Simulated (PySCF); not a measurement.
Method: B3LYP-D3(BJ)/def2-TZVP // B3LYP-D3(BJ)/def2-SVP in PySCF. Isolated molecules, 0 K electronic values unless said otherwise. One relaxed conformer stands for a flexible species; it need not be the lowest. B3LYP has the VWN-RPA correlation part, as in Gaussian. Delta-SCF ions had no search for a lower state. Excitations are Tamm–Dancoff values on a coarser integration grid. The basis has no diffuse functions, so Rydberg states are missing or too high.

Reference species (SMILES): `C(C=C)(=C)c1ccc(cc1)[SiH3]` (C–C–C–C torsion -170°, C–C–C–C torsion -127°) (neutral, multiplicity 1).

The T1 excitation (TDA) comes out as 3.06 eV and the HOMO comes out as -6.46 eV. The vertical ionisation energy (Delta-SCF) comes out as 8.15 eV.

After one change: the T1 excitation (TDA) goes up by 0.08 eV; the HOMO decreases by 0.12 eV; the vertical ionisation energy (Delta-SCF) rises by 0.17 eV.

### Question
What was changed between the two runs? The new species is one of these.
A) `C=CC(=C)c1ccccc1[SiH3]` (C–C–C–C torsion -176°, C–C–C–C torsion -110°)
B) `C=C/C=C\c1ccc([SiH3])cc1` (C–C–C–C torsion 175°, C–C–C–C torsion 148°)
C) `C=C/C([SiH3])=C/c1ccccc1` (C–C–C–Si torsion -10°, C–C–C–C torsion -148°)
D) `C=C/C=C/c1cccc([SiH3])c1` (C–C–C–C torsion -180°, C–C–C–C torsion 1°)

### Answer
A, `C=CC(=C)c1ccccc1[SiH3]` (C–C–C–C torsion -176°, C–C–C–C torsion -110°)
